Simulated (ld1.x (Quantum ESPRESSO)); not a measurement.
Results of a calculation; reference values are marked as such.
**Hardness and transferability of assorted potentials**

Generated with ld1.x 7.5 (TM, RRKJ, ultrasoft, PAW), atompaw 4.2 or ONCVPSP 4.0.1. The cutoff is in Ry: for ld1.x and atompaw files where the sum of valence levels is converged to 10 mRy in a Bessel basis, for ONCV files where the hardest occupied wave has 1 mHa per electron of residual kinetic energy. The error is the largest all-electron minus pseudo excitation energy over each file’s own four to seven test configurations (ionisations up to +4, promotions, holes and added fractions of an electron), all of which were solved. The labels leave out finer settings (local radius, basis sizes, second energies), which also bear on the numbers. Spin-polarised tests are not counted. The rows are a selection from randomly drawn settings: files with unsolved tests, undetermined cutoffs or missed reference levels are left out.

A true bound ghost makes a file unfit for plane-wave use even where its test errors are small: the radial tests pick states by their node count and pass the ghost by.

```csv
element,potential,cutoff (Ry),largest error (meV),bound ghosts
Co,"TM semilocal, PBE, scalar-relativistic, rc 2.00/1.15/0.95 (spd), local s, core correction no, reference 3p6 3d7 4s2 4p0",230,+235,none
Ga,"RRKJ, PBE, fully relativistic, rc 1.75/2.30 (sp), local s, core correction yes, reference 4s2 4p1",18,-167,none
Nb,"TM semilocal, LDA (PZ), scalar-relativistic, rc 3.25/3.50/1.90 (spd), local s, core correction no, reference 4d4 5s1 5p0",35,+331,none
Ta,"TM, LDA (PZ), scalar-relativistic, rc 3.60/1.92/3.10/3.30 (spdf), local s, core correction yes, reference 5p6 5d3 6s1.75 6p0",35,-528,none
Au,"RRKJ, PBE, scalar-relativistic, rc 1.75/1.60/2.20 (spd), local s, core correction yes, reference 5p6 5d10 6s1 6p0",45,-346,none
At,"TM, BLYP, scalar-relativistic, rc 1.35/1.80/1.85 (spd), local s, core correction yes, reference 5d10 6s2 6p4",110,-155,none
```

Q: Fill in the row for Xe: TM, PBEsol, scalar-relativistic, rc 1.30/1.45/1.30 (spd), local s, core correction yes, reference 5s2 5p6.

A: cutoff 120 Ry, largest error -84 meV, bound ghosts: p, d.

Q: Fill in the row for In: TM, PBE, fully relativistic, rc 1.70/2.15/1.35 (spd), local s, core correction no, reference 4d10 5s2 5p1.

A: cutoff 90 Ry, largest error -213 meV, bound ghosts: none.

Time and hardware: 8 timed runs behind this took 1.5 to 3.6 s of wall time each (median 2.1 s), on one thread (processor not recorded).
